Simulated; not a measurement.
Values are calculated unless marked as measured or tabulated.
Species: At XXXVI. Configuration: [Kr] 4d10 4f4.

Code: a radial shooting solver on a logarithmic mesh with Libxc functionals. Model: scalar-relativistic Kohn-Sham, LB94 model potential, spin-polarised, spherical densities, finite nucleus; open shells are filled with parallel spins first (spin-orbit coupling, left out, can overturn this in heavy ions); Fermi nuclear charge, rms radius 5.5391 fm.

Energy parts (hartree):
kinetic: 25471.2279
electron-nucleus: -53132.7851
Hartree: 5824.5034
(The LB94 potential has no energy functional, so no total or exchange-correlation energy is given.)

Orbitals (lengths in bohr, moments of r in powers of bohr; <r^-3> diverges for s and p1/2; r(max) is where P^2 peaks):
orbital,occ.,eigenvalue (hartree),<r^2>,<1/r>,<r^-3>,r(max)
1s up,1,-3583.583,0.0003244,107.3,-,0.009295
1s down,1,-3583.583,0.0003244,107.3,-,0.009295
2s up,1,-691.1417,0.004895,25.24,-,0.05428
2s down,1,-691.1487,0.004895,25.24,-,0.05428
2p up,3,-595.6839,0.004221,21.90,34380,0.04551
2p down,3,-595.6897,0.004221,21.90,34380,0.04551
3s up,1,-206.2163,0.03118,9.375,-,0.1530
3s down,1,-206.1981,0.03115,9.380,-,0.1530
3p up,3,-179.0688,0.03247,8.422,8151,0.1538
3p down,3,-179.0411,0.03242,8.427,8161,0.1538
3d up,5,-152.7149,0.02685,7.879,965.8,0.1253
3d down,5,-152.7005,0.02680,7.883,966.8,0.1253
4s up,1,-82.43903,0.1363,4.255,-,0.3353
4s down,1,-82.16214,0.1365,4.250,-,0.3354
4p up,3,-73.03812,0.1517,3.861,2331,0.3519
4p down,3,-72.77645,0.1520,3.854,2322,0.3521
4d up,5,-62.87189,0.1574,3.569,262.6,0.3506
4d down,5,-62.61608,0.1579,3.563,261.6,0.3508
4f up,4,-52.45346,0.1405,3.318,62.62,0.2955
4f down,0,-52.20975,0.1408,3.318,62.75,0.2951
5s up,0,-43.94032,0.4419,2.299,-,0.6356
5s down,0,-43.82901,0.4434,2.295,-,0.6365
5p up,0,-40.02334,0.4944,2.129,900.8,0.6738
5p down,0,-39.92206,0.4963,2.125,897.4,0.6750

The highest occupied level is 4f up at -1427.3 eV. Summed over all electrons, <r^2> = 3.883 bohr^2, which gives a Langevin (diamagnetic) susceptibility term of -3.08 x 10^-6 cm^3/mol. The density falls to 0.001 e/bohr^3 at r = 1.08 bohr. The spin density at the nucleus is -7.56 e/bohr^3 (1s 0.11, 2s 4.07, 3s -50.83, 4s 39.08). The electron density at the nucleus is 3.807e+06 e/bohr^3 (large components only). Spin moment in Bohr magnetons: 4.

The run behind this needed 0.2 s of wall time on one thread (processor not recorded).
